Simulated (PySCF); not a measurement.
# Effect of structural changes

Theory: TDDFT CAM-B3LYP/aug-cc-pVDZ excited states, vertical, gas phase in PySCF 2.14.0. Geometry: PBE0-D3(BJ)/def2-SVP.

Each molecule in one low-energy conformer.

**Question.** Order by largest two-photon cross section among the few lowest singlets (linear parallel light, single beam, Lorentzian half width 0.1 eV, states within 0.08 eV summed), lowest first.
A. C=C(C)/C(C)=C/C
B. C=C(C)/C(C)=C/C#N
C. C=C(C)/C(C)=C\C=O
D. C=C(C)/C(C)=C/C(F)(F)F
E. C=C(C)/C(C)=C/OC

**Answer.** A (3 GM), C (4 GM), D (8 GM), E (16 GM), B (18 GM).

All values:
```tsv
molecule	change	S1 (eV)	f(S1)	largest σ (GM)	at photon λ (nm)
C=C(C)/C(C)=C/OC	H replaced by OCH3	5.02	0.044	15.8	407
C=C(C)/C(C)=C\C=O	H replaced by CHO	3.72	0.003	4.3	410
C=C(C)/C(C)=C/C#N	H replaced by CN	5.08	0.671	18.1	399
C=C(C)/C(C)=C/C(F)(F)F	H replaced by CF3	5.51	0.565	8.0	371
C=C(C)/C(C)=C/C	H replaced by CH3	5.39	0.555	2.8	408
```

Time and hardware: 5 timed runs behind this (inputs of 17 to 20 atoms) took 39 s to 1.8 min of wall time each (median 80 s), on one thread of various AMD EPYC, Arm Neoverse and Intel Xeon processors. The hosts were shared with other jobs, which can slow a run.
